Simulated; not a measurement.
Cost against result

Saddle point of C3H9NSi, singlet (CH₆Si ([CH3][SiH3]) + C₂H₃N (CC#N) → C₃H₉NSi (CC(C)=N[SiH3]); bonds formed: Si1–N6, C2–C7; bonds broken: Si1–C2), PBE0-D4/def2-TZVP structure:

Si1  (-1.478, -0.230, 1.297)
C2  (0.541, -0.962, 0.547)
H3  (-2.708, -0.580, 0.541)
H4  (-1.433, -1.317, 2.338)
H5  (-1.557, 0.993, 2.138)
N6  (-0.852, 0.903, -0.264)
C7  (0.202, 0.605, -0.736)
C8  (1.220, 0.886, -1.749)
H9  (-0.232, -1.294, -0.129)
H10  (1.162, -1.788, 0.900)
H11  (0.685, -0.066, 1.130)
H12  (0.923, 1.750, -2.348)
H13  (2.179, 1.083, -1.269)
H14  (1.348, 0.017, -2.397)
(Å)

Barriers are electronic and count from the start structure reached by relaxing down the imaginary mode.

Computed with an electronic-structure code (basis: as named in each row); correlated methods freeze the cores. B3LYP uses VWN-RPA correlation. Extrapolation: Hartree–Fock as exp(−7.88 √X), correlation as X^−2.97.

Times are rough, for one single point on 8 threads of a shared host (Intel Xeon Platinum 8488C).

The estimate by CCSD(T) at an estimated basis limit (MP2 extrapolated from triple and quadruple zeta, plus CCSD(T) − MP2 in triple zeta) is 77.37 kcal/mol.

| method | basis | time (s) | barrier (kcal/mol) | method less estimate |
| --- | --- | --- | --- | --- |
| HF | STO-3G | under 1 | 141.67 | 64.29 |
| PBE-D4 | STO-3G | under 1 | 85.45 | 8.08 |
| SPW92 | def2-SVP | under 1 | 56.67 | -20.71 |
| B3LYP-D4 | 6-31G | under 1 | 83.88 | 6.50 |
| PBE-D4 | def2-SVP | under 1 | 66.26 | -11.11 |
| PBE0-D4 | def2-SVP | under 1 | 73.14 | -4.23 |
| SPW92 | def2-TZVPP | 1 | 56.74 | -20.63 |
| PBE-D4 | def2-TZVPP | 1 | 65.96 | -11.41 |
| BLYP-D4 | def2-TZVPP | 1 | 71.95 | -5.43 |
| wB97M-V | def2-SVP | 2 | 77.42 | 0.05 |
| B3LYP-D4 | def2-TZVPP | 2 | 76.78 | -0.60 |
| BHLYP-D4 | def2-TZVPP | 2 | 84.49 | 7.11 |
| PBE0-D4 | def2-TZVPP | 2 | 72.11 | -5.27 |
| CAM-B3LYP-D4 | def2-TZVPP | 2 | 80.19 | 2.81 |
| r2SCAN-D4 | def2-TZVPP | 2 | 70.83 | -6.55 |
| r2SCAN0-D4 | def2-TZVPP | 3 | 74.98 | -2.39 |
| CCSD(T) | def2-SVP | 4 | 84.14 | 6.77 |
| RPA on PBE | def2-TZVPP | 4 | 77.90 | 0.53 |
| B97M-V | def2-TZVPP | 4 | 76.38 | -1.00 |
| wB97M-V | def2-TZVPP | 4 | 76.98 | -0.40 |
| B2PLYP | def2-TZVPP | 4 | 78.65 | 1.28 |
| PBE-QIDH | def2-TZVPP | 4 | 76.13 | -1.25 |
| wB97X-V | def2-TZVPP | 4 | 79.68 | 2.30 |
| MP2 | def2-QZVPP | 19 | 74.88 | -2.49 |
| CCSD(T) | def2-TZVPP | 89 | 78.29 | 0.91 |

All methods are single points on the PBE0-D4 structures.

T1 diagnostic: at most 0.015.

Labels in which every atom is bracketed show which atoms are joined, not bond orders.
